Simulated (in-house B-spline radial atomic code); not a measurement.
**RPA and G0W0 on Hartree-Fock: Lv VI (Lv5+)**

Configuration [Rn] 5f14 6d10 7s1, highest spin, mean-field start Hartree-Fock. Computed with a B-spline radial code for spherical atoms: all electrons, scalar-relativistic (spin-free one-electron X2C), finite nucleus, each spin shell either full or empty, empty states to l = 9 with an (l + 1/2)⁻⁴ tail; G0W0 by contour deformation at full frequency.

The configuration is carried over from the isoelectronic series.

Without the two-electron picture change, the correlation of inner shells comes somewhat too large for so heavy an element.

Command:
```bash
python run_gw.py task.json out
```
Settings (radii: box in bohr, nucleus in fm):
```
Z                        116
electrons                111
configuration            [Rn] 5f14 6d10 7s1
hamiltonian              x2c
method                   hf
lmax                     9
rms_radius               6.12259
spin_polarised           True
box_radius               10.43
intervals                66
```

Time taken, with all properties: 24 s on 1 thread of Arm Neoverse N1, with other jobs on the host.

Energies (hartree):

| term | value |
| --- | --- |
| mean-field total | -51772.10605 |
| Hartree-Fock functional on these orbitals | -51772.10605 |
| direct second order | -11.706 |
| second-order exchange | 2.8324 |
| SOSEX correction | 2.7197 |

(1) What is the RPA correlation energy, and what remains with SOSEX?

Quasi-particle levels (eV):

```tsv
level	occupied	mean field	Σx - vxc	Σc	QP weight	G0W0
7s up	yes	-73.36	0.00	?	?	?
6d down	yes	-83.42	0.00	-0.90	0.969	-84.32
6d up	yes	-84.31	0.00	-0.70	0.966	-85.01
7s down	no	-59.93	0.00	-2.51	0.977	-62.44
```

G0W0 = mean field + (Σx - vxc) + Σc, with Σc (partial-wave tail included) taken at the quasi-particle energy. Only the outer levels were computed. Levels of low weight are left out.

(2) Where does G0W0 put 7s up?

Results:

(1) RPA gives -10.576 hartree (-2.59 eV per electron); RPA + SOSEX gives -7.856, and the second-order doubles (MP2) -8.8735 hartree. RPA lacks exchange-type terms and so overcorrelates at short range.

(2) At -75.14 eV, with Σc = -1.78 eV and a quasi-particle weight of 0.976.
